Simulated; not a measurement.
The gradient vanishes at this geometry of TaH5 (point group D5h).

```xyz
6

Ta     0.0001     0.0002     0.0000
H      1.8079    -0.0004     0.0000
H      0.5591     1.7196     0.0000
H     -1.4632     1.0621     0.0000
H     -1.4623    -1.0625     0.0000
H      0.5585    -1.7190     0.0000
```
Charge 0, spin multiplicity 1.

Q: Minimum or saddle, according to CCSD(T)/def2-TZVP with def2 ECPs, restricted, no frozen orbitals?

A: Saddle of order 3, 1173i, 1172i, 1041i cm⁻¹. Vibrational wavenumbers (cm⁻¹): 1173i, 1172i, 1041i, 643, 643, 967 (the lowest ones). The lowest imaginary mode moves mainly H3, H4, H2, H5. Stepping along it and relaxing lowers the energy by 74.8 kcal/mol: the bonds are kept, in a shape that is five-coordinate with largest angles of 126° and 126° (that point against this one: H–Ta 1.76/1.80 against 1.81 Å; sorted bond angles differing by up to 45°), and the point group is then C4v (minimum). Frozen orbitals beyond the core potentials: 0. Spin–orbit coupling is left out, which matters for heavy atoms.
